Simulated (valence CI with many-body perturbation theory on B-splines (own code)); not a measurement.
**Questions on Db⁹⁹⁺**

Calculated by relativistic CI+MBPT: four valence electrons over a frozen Dirac-Fock core [He], radial functions for each j: 9 s, 9 p, 8 d, 6 f, 3 g, 1 h, with the one-electron correlation potential Σ1 (screened to all orders), the two-electron term Σ2, the three-electron term Σ3, Breit, model QED; selected single and double excitations, second order for the rest (own B-spline code, finite nucleus).

The last digits are not significant, and no measured levels were compared; by estimate large intervals hold to a few tenths of a per cent, small ones and those within an open d or f shell to about a per cent.

Levels are named by their leading jj configuration (3d3/2^4 stands for four electrons in 3d with j = 3/2), which in mixed levels can hold well under half, so a name can repeat and another be missing.

Rates and lifetimes use the calculated energies. Strong lines usually hold to 10 to 20 %, long lifetimes can be off by a factor of two.

**Question.** What is the ground level?

**Answer.** (2s^2 2p1/2^2) J=0, composition 67 % 2s2.2p2 3P + 33 % 2s2.2p2 1S.

**Question.** Name the longest-lived excited levels whose lifetime is computed, and their main decay.

**Answer.** (2s^2 2p1/2 2p3/2) J=2 at 63488 × 10³ cm⁻¹ lives 14.6 ps, mostly by E2 to (2s^2 2p1/2^2) J=0; (2s 2p1/2^2 2p3/2) J=2 at 67755 × 10³ cm⁻¹ lives 11.4 ps, mostly by E1 to (2s^2 2p1/2 2p3/2) J=1.

**Question.** Among levels below 233960 × 10³ cm⁻¹, which E1 lines absorb most strongly from the ground level?

**Answer.** to (2s^2 2p1/2 3d3/2) J=1 at 0.04445 nm, f = 0.841; to (2s 2p1/2^2 2p3/2) J=1 at 0.1450 nm, f = 0.531; to (2s 2p1/2^2 3p1/2) J=1 at 0.04782 nm, f = 0.280.

**Question.** How well does LS coupling describe the low levels?

**Answer.** Among the lowest 20 levels the leading LS term, summed over configurations, holds 69 % on average. For single configurations the figures are 69 % in LS and 100 % in jj coupling. Terms mix most in the J = 1 level at 68952 × 10³ cm⁻¹, where the leading one holds 33 %.

**Question.** What are the static dipole polarisabilities of the lowest levels?

**Answer.** (2s^2 2p1/2^2) J=0 7.34e-06 bohr³, of which the core gives 3.39e-08.

**Question.** Where does the other parity begin?

**Answer.** At (2s 2p1/2^2 2p3/2) J=2, 67755 × 10³ cm⁻¹.

**Question.** What is the ionisation energy?

**Answer.** 43778 eV; NIST lists 43800 ± 500 eV (theoretical).

The run behind this took 27 s on one thread of Arm Neoverse N1. The host was shared, so the time is rough.
